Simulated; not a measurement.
**Reading a saddle point**

A first-order saddle point of GeNH$_{4}$F, singlet, PBE0-D4/def2-TZVP, with one imaginary mode of 253i cm⁻¹:

Ge1  (-0.594, -0.271, 0.428)
F2  (1.686, -0.502, 0.012)
N3  (-0.260, 0.591, -1.037)
H4  (1.159, 0.043, -0.677)
H5  (-0.754, -1.788, 0.375)
H6  (-0.890, 0.330, 1.817)
H7  (-0.347, 1.597, -0.918)
(Å)

Program: an electronic-structure code. Basis: def2-TZVPP and def2-QZVPP. Cores are frozen in the correlated methods. Filled d shells of the heavier atoms are correlated. The def2 sets are not built for correlating such inner shells, so the correlated values are less sure here. Extrapolation: Hartree–Fock as exp(−7.88 √X), correlation as X^−2.97.

Question: Which contacts change along the imaginary mode, and what lies on either side? (A judgement: the text doesn't fix the answer.)

Answer: By the calculation: The step is GeNH₄F ([NH2][GeH2][F]) → GeNH₃ ([NH][GeH2]) + HF, with the molecules in contact on both sides. Shortening one way: F2–H4; lengthening the same way: Ge1–F2, N3–H4.
```json
{"pair": "F2–H4", "one side (Å)": "3.27", "saddle (Å)": "1.02", "other side (Å)": "0.96"}
{"pair": "Ge1–F2", "one side (Å)": "1.75", "saddle (Å)": "2.33", "other side (Å)": "3.63"}
{"pair": "N3–H4", "one side (Å)": "1.01", "saddle (Å)": "1.56", "other side (Å)": "1.62"}
```

Question: Which side is lower, and how far does the saddle lie above each? (An estimate is asked for; the value comes from the calculation.)

Answer: By the calculation: The side with Ge1–F2, N3–H4 short is lower by 235.1 kJ/mol; the saddle lies 275.8 kJ/mol above it and 40.7 kJ/mol above the other (CCSD(T) at an estimated basis limit (MP2 extrapolated from triple and quadruple zeta, plus CCSD(T) − MP2 in triple zeta); electronic energies).

The T1 diagnostic stays at or below 0.019. The restricted Hartree–Fock reference is unstable towards an unrestricted one at one or more of these structures.

Labels in which every atom is bracketed show which atoms are joined, not bond orders.

For scale, one of the runs: CCSD(T)/def2-TZVPP, 166 basis functions, launched by `dft run in.yaml --threads 2 --pin off --events-out ev --progress --plain --max-ram 4352MiB`. The run took 56 s on 2 CPU threads of an Arm Neoverse V1 (shared host), with 1.4 GiB of host memory at its peak.
